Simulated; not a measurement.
The numbers below are computed, except where a source is named.
Species: C3+. Configuration: [He] 2s1. Code: a radial shooting solver on a logarithmic mesh with Libxc functionals. Model: scalar-relativistic Kohn-Sham, LDA (Slater exchange, VWN5 correlation), spin-polarised, spherical densities, finite nucleus; open shells are filled with parallel spins first; Fermi nuclear charge, rms radius 2.4702 fm.

Radial electron density D(r) = 4 pi r^2 rho(r):

| r (bohr) | D(r) (e/bohr) | spin D(r) |
|---|---|---|
| 0.01863 | 0.4398 | 0.0173 |
| 0.02275 | 0.6243 | 0.0245 |
| 0.02779 | 0.8765 | 0.0343 |
| 0.03367 | 1.199 | 0.0468 |
| 0.04113 | 1.636 | 0.0635 |
| 0.05023 | 2.189 | 0.0845 |
| 0.06135 | 2.861 | 0.109 |
| 0.07494 | 3.633 | 0.136 |
| 0.09153 | 4.454 | 0.163 |
| 0.1118 | 5.236 | 0.184 |
| 0.1365 | 5.847 | 0.193 |
| 0.1668 | 6.138 | 0.181 |
| 0.2037 | 5.977 | 0.145 |
| 0.2488 | 5.318 | 0.0873 |
| 0.3039 | 4.245 | 0.0266 |
| 0.3682 | 3.040 | -0.00284 |
| 0.4497 | 1.899 | 0.0385 |
| 0.5493 | 1.129 | 0.185 |
| 0.6709 | 0.8091 | 0.427 |
| 0.8195 | 0.8098 | 0.692 |
| 1.001 | 0.8868 | 0.861 |
| 1.222 | 0.8380 | 0.834 |
| 1.493 | 0.6211 | 0.621 |
| 1.824 | 0.3433 | 0.343 |
| 2.228 | 0.1345 | 0.135 |
| 2.721 | 0.03516 | 0.0352 |
| 3.323 | 0.005689 | 0.00569 |
| 4.059 | 0.0005199 | 0.000520 |

D(r) has 2 maxima, at r = 0.172, 1.05 bohr, and minima at 0.733 bohr, inside which lie 2.09 electrons.

Time and hardware: the calculation behind this took 0.03 s (wall time) on one thread (processor not recorded).
